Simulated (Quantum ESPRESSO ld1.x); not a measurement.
Species: U52+. Configuration: [Kr] 4d4 (the NIST ground configuration). Calculated with ld1.x of Quantum ESPRESSO 7.5: scalar-relativistic Kohn-Sham, LDA (Slater exchange, Perdew-Zunger correlation), spin-polarised, spherical densities, point nucleus; open shells are filled with parallel spins first.

Unscreened Slater integrals over Kohn-Sham orbitals (cm^-1). They are taken over the spin-up orbitals. Empty in this configuration: 5s.

integral,value
"F0(4d,4d)",639970
"F2(4d,4d)",324980
"F4(4d,4d)",221730
"F0(4d,4p)",636410
"F2(4d,4p)",324360
"G1(4d,4p)",401320
"G3(4d,4p)",257900
"F0(4d,4s)",651420
"G2(4d,4s)",323710
"F0(4d,3d)",817360
"F2(4d,3d)",247590
"F4(4d,3d)",125600
"G0(4d,3d)",77860
"G2(4d,3d)",100760
"G4(4d,3d)",79879
"F0(4d,5s)",457970
"G2(4d,5s)",53553
"F0(4p,4p)",634980
"F2(4p,4p)",329070
"F0(4p,4s)",649360
"G1(4p,4s)",434230
"F0(4p,3d)",803640
"F2(4p,3d)",234210
"G1(4p,3d)",75468
"G3(4p,3d)",76797
"F0(4p,5s)",457180
"G1(4p,5s)",48441
"F0(4s,4s)",665530
"F0(4s,3d)",831320
"G2(4s,3d)",81603
"F0(4s,5s)",462100
"G0(4s,5s)",35746
"F0(3d,3d)",1461000
"F2(3d,3d)",748590
"F4(3d,3d)",482630
"F0(3d,5s)",523710
"G2(3d,5s)",27628
"F0(5s,5s)",388010

Derived for the open shells (J is the average intra-shell exchange parameter used in DFT+U). 4d: Racah B = F2/49 - 5 F4/441 = 4118 cm^-1, C = 35 F4/441 = 17600 cm^-1, C/B = 4.27, F4/F2 = 0.682, J = (F2 + F4)/14 = 39050 cm^-1.

The calculation behind this took 0.91 s (wall time) on one thread (processor not recorded).
